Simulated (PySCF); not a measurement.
C3H7PSi.
Geometry (PBE0-D3(BJ)/def2-SVP, Å), atoms numbered from 1 in this order:
```xyz
12
C3H7PSi angstrom
C      2.5087    0.3924   -0.2837
C      1.1478    0.0816    0.1101
C      0.0041   -0.1797    0.4442
Si    -1.7216   -0.5512    0.9037
P     -3.2296    0.2411   -0.5902
H      2.5242    1.0247   -1.1853
H      3.0366    0.9323    0.5180
H      3.0749   -0.5257   -0.5034
H     -1.9152   -2.0289    0.9954
H     -2.0381    0.0607    2.2284
H     -2.5043   -0.2605   -1.7136
H     -2.6126    1.5284   -0.6536
```

Jobs on this species (12 atoms, 54 electrons) with PySCF (density fitting). Hardware of each: one thread, Arm Neoverse N1 (aarch64) (shared host). Times come from a shared host and carry two figures at best. Peak memory is the resident size of the whole Python process, interpreter and libraries included.

Question: Rank these jobs by wall time, shortest first.
A. PBE0/6-31G; shieldings, charges and field gradients; 67 basis functions
B. PBE/def2-SVPD; 10 singlets by full TDDFT, 4 Tamm–Dancoff triplets, polarisability, ΔSCF ions; 164 basis functions
C. KT2/pcSseg-2; shieldings; 292 basis functions

Answer: A (10 s), C (78 s), B (2.1 min).

All jobs:

```csv
level and settings,work,basis functions,SCF cycles,wall time,peak memory
PBE0/6-31G,"shieldings, charges and field gradients",67,12,10 s,0.43 GiB
BP86/pcSseg-2,shieldings,292,13,71 s,0.90 GiB
PBE/pcSseg-2,shieldings,292,15,74 s,0.92 GiB
KT2/pcSseg-2,shieldings,292,15,78 s,0.92 GiB
KT3/pcSseg-2,shieldings,292,15,78 s,0.92 GiB
wB97X-D/pcSseg-2,shieldings,292,13,84 s,1.2 GiB
LC-wPBE/def2-SVPD,"10 singlets by full TDDFT, 4 Tamm–Dancoff triplets, polarisability, ΔSCF ions",164,12,2.0 min,0.80 GiB
PBE/def2-SVPD,"10 singlets by full TDDFT, 4 Tamm–Dancoff triplets, polarisability, ΔSCF ions",164,14,2.1 min,0.63 GiB
wB97X-D/def2-SVPD,"10 singlets by full TDDFT, 4 Tamm–Dancoff triplets, polarisability, ΔSCF ions",164,13,2.3 min,0.81 GiB
```

Question: What do all jobs in the table cost together?

Answer: About 13 min; the longest takes about 18 % of that, and about 14 times as long as the shortest.
